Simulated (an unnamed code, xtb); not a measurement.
# Ligand exchange: C3H5F + InH2(NH2) → C3H7N + InH2F

Species: C3H5F (allyl fluoride) `C=CCF`, singlet; InH2(NH2), singlet; C3H7N (allylamine) `C=CCN`, singlet; InH2F `[F][InH2]`, singlet. The partners trade F for NH2: C–F and In–NH2 bonds give way to C–NH2 and In–F.

Shapes, held fixed at every level: PBE0-D4/def2-TZVP. Flexible molecules stand in one conformer, not always the lowest. Programs: unnamed code, xtb 6.7.1. Electronic energies: no zero-point or thermal term.

(1) Estimate ΔE of this reaction.

Answers

(1) The highest level, CCSD(T)/def2-TZVPP, gives ΔE = -55.0 kJ/mol; the levels span -127.1 to -55.0. GFN1-xTB strays far from the other rows. The column of differences is taken from that level and isn't an error. No measured value is set beside it here. For atoms past krypton def2 sets carry core potentials with scalar relativity. Correlated rows may include outer-core shells of In, which these sets cover unevenly.

| level | kind | ΔE (kJ/mol) | less CCSD(T)/def2-TZVPP |
| --- | --- | --- | --- |
| GFN1-xTB | semi-empirical | -127.1 | -72.1 |
| HF/def2-TZVPP | Hartree–Fock | -58.6 | -3.6 |
| PBE-D4/def2-TZVPP | GGA | -59.1 | -4.1 |
| r2SCAN-D4/def2-TZVPP | meta-GGA | -59.4 | -4.4 |
| B3LYP-D4/def2-TZVPP | global hybrid | -58.9 | -3.9 |
| wB97X-V/def2-TZVPP | range-separated hybrid | -59.4 | -4.4 |
| MP2/def2-TZVPP | perturbation theory | -57.6 | -2.6 |
| CCSD(T)/def2-TZVPP | coupled cluster or CI | -55.0 | 0.0 |

Timing: 33 timed runs behind this, on 1 to 2 threads of various AMD EPYC and Intel Xeon processors (where recorded). Among them: PBE0-D4/def2-TZVP vibrational analysis in the unnamed code (3 runs, 4 to 11 atoms), 18 to 86 s each on 2 threads. Some hosts were shared, and the unnamed code was a development build.
